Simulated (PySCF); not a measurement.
In(F)(OH)2(NH3) (FH5InNO2), SMILES N.[In]([OH])([F])[OH] (of its parts, which are bonded in the computed structure), neutral, multiplicity 1.

The structure is a stationary point at r2SCAN-D4/def2-SVP. The structure was generated by enumeration; whether it is a known compound was not checked. The def2 effective core potentials stand for the cores of In; spin–orbit coupling is left out. The values are those of a single conformer.

The numbers are results of PBE/def2-TZVP (PySCF), not measurements.

Isolated molecule, no solvent.

```yaml
total_energy: -498.10426 hartree
highest_occupied_level: -6.38 eV
lowest_empty_level: -2.13 eV
orbital_gap: 4.26 eV
dipole_moment: 3.61 D
quadrupole, principal values (traceless, Buckingham form, about the centre of nuclear charge): -17.21, -3.87, 21.08 D·Å
mean_static_polarisability: 53.4 bohr³ (7.92 Å³)
polarisability_principal_values: 48.6, 52.5, 59.1 bohr³
```
